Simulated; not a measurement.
Reactions of ClH6NSi2 (`N[SiH2][SiH2]Cl`).

Program: an electronic-structure code. Geometries: PBE0-D4/def2-TZVP. ΔE: electronic, gas phase. CCSD(T)/CBS is the MP2 limit (def2-TZVPP, def2-QZVPP) plus CCSD(T) − MP2 in def2-TZVPP, frozen cores. This one scheme is used for every species. DFT in def2-TZVPP. B3LYP here is the variant with VWN-RPA as its local correlation; programs differ in this. def2 core potentials past Kr. For Se, Sn outer-core shells are correlated without core-valence functions, which leaves a few kJ/mol of doubt a bond. Scalar relativity is left out up to krypton. One conformer a species, not always the lowest.

```tsv
reaction	CCSD(T)/CBS(def2) (kcal/mol)
`N[SiH2][SiH2]Cl` → `[SiH3]N[SiH2]Cl`	-18.5
`N[SiH2][SiH2]Cl` + NH₃ → `N[SiH2]N` + `[SiH3]Cl`	-15.7
`N[SiH2][SiH2]Cl` + H₂ → `N[SiH3]` + `[SiH3]Cl`	?
`N[SiH2][SiH2]Cl` + NH₃ → `N[SiH2][SiH2]N` + HCl	13.6
`N[SiH2][SiH2]Cl` + H₂Se → `N[SiH2][SiH2][SeH]` + HCl	6.0
`N[SiH2][SiH2]Cl` + `[OH][SnH3]` → `N[SiH2][O][SnH3]` + `[SiH3]Cl`	-32.7
`N[SiH2][SiH2]Cl` + CH₃OH → `CO[SiH2][SiH2]Cl` + NH₃	?
```

Q: Fill in the missing values. (Best estimate.)

A: Computed: `N[SiH2][SiH2]Cl` + H₂ → `N[SiH3]` + `[SiH3]Cl`: -5.0 kcal/mol; `N[SiH2][SiH2]Cl` + CH₃OH → `CO[SiH2][SiH2]Cl` + NH₃: -10.2 kcal/mol.

Largest T1 diagnostic: 0.014, for `[OH][SnH3]`.

Wall-clock times of runs on species here (2 to 12 atoms): PBE0-D4/def2-TZVPP single point (15 runs), 0.05 to 5.5 s each; MP2/def2-QZVPP single point (6 runs), 11 to 31 s each. They ran on 2 to 4 threads of various AMD EPYC, Arm Neoverse and Intel Xeon processors (where recorded). Some hosts were shared, and the program was a development build.
